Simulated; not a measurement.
# Nudged elastic band run: F2GeH4

Input:

```yaml
crystal:
  periodic: [false, false, false]
  atoms:
    - { symbol: Ge, position_ang: [0.315463, -0.187838, 0.063774] }
    - { symbol: H, position_ang: [0.681759, -0.438773, 1.539957] }
    - { symbol: H, position_ang: [1.532633, 0.265016, -0.778637] }
    - { symbol: F, position_ang: [-0.750238, 1.262867, 0.039655] }
    - { symbol: H, position_ang: [-0.478046, -1.324253, -0.611255] }
    - { symbol: F, position_ang: [-2.29028, -0.101955, 1.46631] }
    - { symbol: H, position_ang: [-1.958893, 0.640236, 0.970096] }
basis:
  gaussian: { orbitals: def2-SVP }
hamiltonian:
  xc: pbe
  dispersion: d4
neb:
  order_check: false
  images: 7
  f_tol: 0.05
  max_iterations: 60
  final_atoms:
    - { symbol: Ge, position_ang: [-0.40350003, -0.1259259, -0.7143116] }
    - { symbol: H, position_ang: [-0.03485118, 0.27497219, 3.33823681] }
    - { symbol: H, position_ang: [1.03078968, -0.02688067, -0.1529892] }
    - { symbol: F, position_ang: [-0.82472267, 1.42510078, -1.40085733] }
    - { symbol: H, position_ang: [-0.74289883, -1.21719187, -1.75250254] }
    - { symbol: F, position_ang: [-1.49251542, -0.3363987, 0.64410822] }
    - { symbol: H, position_ang: [-0.47990355, 0.12162418, 2.72821565] }
  initial_path:
    images:
      - { positions_ang: [[0.315463, -0.187838, 0.063774], [0.681759, -0.438773, 1.539957], [1.532633, 0.265016, -0.778637], [-0.750238, 1.262867, 0.039655], [-0.478046, -1.324253, -0.611255], [-2.29028, -0.101955, 1.46631], [-1.958893, 0.640236, 0.970096]] }
      - { positions_ang: [[0.23114919, -0.13149723, 0.04223401], [0.53215385, -0.3595398, 1.62196716], [1.50171519, 0.22350974, -0.73787755], [-0.77605335, 1.30729324, -0.07528283], [-0.55087214, -1.29031409, -0.60919004], [-2.18354987, -0.08452076, 1.27513902], [-1.70214488, 0.45036891, 1.17291024]] }
      - { positions_ang: [[0.14683538, -0.07515646, 0.02069401], [0.38254871, -0.2803066, 1.70397732], [1.47079739, 0.18200347, -0.6971181], [-0.80186869, 1.35171948, -0.19022067], [-0.62369828, -1.25637517, -0.60712509], [-2.07681974, -0.06708653, 1.08396803], [-1.44539677, 0.26050182, 1.37572449]] }
      - { positions_ang: [[0.06252158, -0.01881569, -0.00084598], [0.23294356, -0.2010734, 1.78598749], [1.43987958, 0.14049721, -0.65635865], [-0.82768404, 1.39614572, -0.3051585], [-0.69652442, -1.22243626, -0.60506013], [-1.97008961, -0.04965229, 0.89279705], [-1.18864865, 0.07063473, 1.57853873]] }
      - { positions_ang: [[-0.02179223, 0.03752508, -0.02238598], [0.08333841, -0.1218402, 1.86799765], [1.40896177, 0.09899095, -0.6155992], [-0.85349938, 1.44057196, -0.42009633], [-0.76935056, -1.18849735, -0.60299517], [-1.86335948, -0.03221806, 0.70162607], [-0.93190053, -0.11923237, 1.78135297]] }
      - { positions_ang: [[-0.11721918, -0.00333767, -0.19536738], [0.05379101, -0.02263711, 2.23555744], [1.31441875, 0.06752304, -0.4999467], [-0.8463052, 1.43670416, -0.66528658], [-0.76273763, -1.19567098, -0.89037202], [-1.77064847, -0.10826322, 0.6872466], [-0.81890129, -0.05901823, 2.01806864]] }
      - { positions_ang: [[-0.21264613, -0.04420041, -0.36834879], [0.02424361, 0.07656599, 2.60311723], [1.21987573, 0.03605514, -0.3842942], [-0.83911102, 1.43283637, -0.91047683], [-0.75612469, -1.20284461, -1.17774886], [-1.67793745, -0.18430838, 0.67286714], [-0.70590204, 0.00119591, 2.25478431]] }
      - { positions_ang: [[-0.30807308, -0.08506316, -0.5413302], [-0.00530379, 0.17576909, 2.97067702], [1.1253327, 0.00458723, -0.2686417], [-0.83191684, 1.42896858, -1.15566708], [-0.74951176, -1.21001824, -1.4651257], [-1.58522643, -0.26035354, 0.65848768], [-0.5929028, 0.06141004, 2.49149998]] }
      - { positions_ang: [[-0.40350003, -0.1259259, -0.7143116], [-0.03485118, 0.27497219, 3.33823681], [1.03078968, -0.02688067, -0.1529892], [-0.82472267, 1.42510078, -1.40085733], [-0.74289883, -1.21719187, -1.75250254], [-1.49251542, -0.3363987, 0.64410822], [-0.47990355, 0.12162418, 2.72821565]] }
```

Launched with:

```bash
$ dft run input.yaml --threads 1 --pin off --max-ram 2048MiB --backend cpu --events-out ev --progress --plain --runs-dir out
```

Output, in part (warnings, iteration lines, the closing report on the highest movable image, with atoms numbered from 0):

```
NEB end point (image 0): max|allowed force component| = 1.294e-2 eV/Å (the criterion of neb.relax_end_points is 1.000e-2)
NEB end point (image 8): max|allowed force component| = 2.977e-2 eV/Å (the criterion of neb.relax_end_points is 1.000e-2)
NEB iter   1: max|band force component| = 2.018e1 eV/Å  barrier→ = 3.0809 eV  barrier← = 3.3176 eV  Δτ_max = 0.2000 Å  (217 SCF iters)
NEB iter   2: max|band force component| = 1.555e0 eV/Å  barrier→ = 1.9170 eV  barrier← = 2.1537 eV  Δτ_max = 0.2000 Å  (219 SCF iters)
NEB iter   3: max|band force component| = 6.361e-1 eV/Å  barrier→ = 1.5743 eV  barrier← = 1.8111 eV  Δτ_max = 0.2000 Å  (190 SCF iters)
NEB iter   4: max|band force component| = 4.865e-1 eV/Å  barrier→ = 1.5378 eV  barrier← = 1.7746 eV  CI = image 4  Δτ_max = 0.1221 Å  (188 SCF iters)
NEB iter   5: max|band force component| = 1.488e0 eV/Å  barrier→ = 1.5188 eV  barrier← = 1.7556 eV  CI = image 4  Δτ_max = 0.0630 Å  (187 SCF iters)
NEB iter   6: max|band force component| = 2.287e-1 eV/Å  barrier→ = 1.4992 eV  barrier← = 1.7360 eV  CI = image 4  Δτ_max = 0.1212 Å  (180 SCF iters)
NEB iter   7: max|band force component| = 4.166e-1 eV/Å  barrier→ = 1.4828 eV  barrier← = 1.7195 eV  CI = image 4  Δτ_max = 0.0614 Å  (180 SCF iters)
NEB iter   8: max|band force component| = 2.048e-1 eV/Å  barrier→ = 1.4698 eV  barrier← = 1.7065 eV  CI = image 4  Δτ_max = 0.0615 Å  (179 SCF iters)
NEB iter   9: max|band force component| = 1.443e-1 eV/Å  barrier→ = 1.4573 eV  barrier← = 1.6941 eV  CI = image 4  Δτ_max = 0.0616 Å  (177 SCF iters)
NEB iter  10: max|band force component| = 1.066e-1 eV/Å  barrier→ = 1.4458 eV  barrier← = 1.6826 eV  CI = image 4  Δτ_max = 0.0616 Å  (178 SCF iters)
NEB iter  11: max|band force component| = 1.038e-1 eV/Å  barrier→ = 1.4358 eV  barrier← = 1.6725 eV  CI = image 4  Δτ_max = 0.0620 Å  (174 SCF iters)
NEB iter  12: max|band force component| = 8.787e-2 eV/Å  barrier→ = 1.4272 eV  barrier← = 1.6639 eV  CI = image 4  Δτ_max = 0.0620 Å  (176 SCF iters)
NEB iter  13: max|band force component| = 1.092e-1 eV/Å  barrier→ = 1.4211 eV  barrier← = 1.6579 eV  CI = image 4  Δτ_max = 0.0310 Å  (178 SCF iters)
NEB iter  14: max|band force component| = 8.711e-2 eV/Å  barrier→ = 1.4177 eV  barrier← = 1.6544 eV  CI = image 4  Δτ_max = 0.0310 Å  (180 SCF iters)
NEB iter  15: max|band force component| = 5.972e-2 eV/Å  barrier→ = 1.4147 eV  barrier← = 1.6514 eV  CI = image 4  Δτ_max = 0.0310 Å  (177 SCF iters)
NEB iter  16: max|band force component| = 4.105e-2 eV/Å  barrier→ = 1.4125 eV  barrier← = 1.6492 eV  CI = image 4  Δτ_max = 0.0309 Å  (182 SCF iters)
NEB iter  17: max|band force component| = 6.165e-2 eV/Å  barrier→ = 1.4106 eV  barrier← = 1.6473 eV  CI = image 4  Δτ_max = 0.0617 Å  (29 SCF iters)
NEB iter  18: max|band force component| = 5.379e-2 eV/Å  barrier→ = 1.4090 eV  barrier← = 1.6457 eV  CI = image 4  Δτ_max = 0.0617 Å  (179 SCF iters)
NEB iter  19: max|band force component| = 5.221e-2 eV/Å  barrier→ = 1.4078 eV  barrier← = 1.6446 eV  CI = image 4  Δτ_max = 0.0617 Å  (181 SCF iters)
NEB iter  20: max|band force component| = 2.958e-2 eV/Å  barrier→ = 1.4071 eV  barrier← = 1.6439 eV  CI = image 4  Δτ_max = 0.0348 Å  (180 SCF iters)
NEB iter  21: max|band force component| = 6.445e-2 eV/Å  barrier→ = 1.4072 eV  barrier← = 1.6440 eV  CI = image 4  Δτ_max = 0.0175 Å  (28 SCF iters)
NEB iter  22: max|band force component| = 3.945e-2 eV/Å  barrier→ = 1.4064 eV  barrier← = 1.6431 eV  CI = image 4  Δτ_max = 0.0000 Å  (349 SCF iters)
Total energy: -61991.02340146 eV, -2278.1280909788 hartree
Atom 0 at    -0.187817     0.013715    -0.078389 Å, force     0.017028     0.014501     0.004500 eV/Å
Atom 1 at    -0.032515    -0.822969     1.519672 Å, force    -0.010269    -0.008898    -0.011455 eV/Å
Atom 2 at     1.249167     0.570019     0.028388 Å, force     0.000214    -0.001229    -0.005466 eV/Å
Atom 3 at    -0.966979     1.250045    -1.071023 Å, force    -0.002608    -0.010485     0.005433 eV/Å
Atom 4 at    -0.555852    -1.290016    -0.816441 Å, force     0.001098    -0.002918     0.001051 eV/Å
Atom 5 at    -1.576856     0.591552     1.358907 Å, force    -0.007019     0.000291     0.005014 eV/Å
Atom 6 at    -0.876751    -0.197046     1.748785 Å, force     0.001557     0.008738     0.000922 eV/Å
Dipole moment:     0.318867    -0.372449     0.141948 e Å
```

The run converged. The band force fell under the threshold earlier too, but the program's further tests of the path sent the band on. Neighbouring images differ by up to 1.5 eV, so the band resolves the path poorly. A vibrational analysis at the climbing image gives one clearly imaginary mode, 789i cm⁻¹: a first-order saddle point. The orbitals stay closed-shell, which can raise the energy where a bond breaks towards radicals; this wasn't checked here.

Final band (atoms are numbered from 1 in the order of the input):

```
image  path coordinate (Å)  energy (kcal/mol)  Ge1–H2 (Å)  F6–H7 (Å)  Ge1–F6 (Å)
    0                 0.00                0.0        1.54       0.95        2.96
    1                 0.88                3.6        1.54       0.94        3.11
    2                 1.75                9.2        1.56       0.94        3.13
    3                 2.63               16.3        1.59       0.95        2.76
    4                 3.51               32.4        1.81       1.12        2.08
    5                 4.59               -1.5        2.58       1.96        1.77
    6                 5.66               -5.2        3.56       2.45        1.75
    7                 6.74               -5.4        3.99       2.38        1.75
    8                 7.82               -5.5        4.09       2.36        1.75
```

Time of the run: 4.2 min on 1 thread of Arm Neoverse V2, on a shared host, peak memory 0.14 GiB.
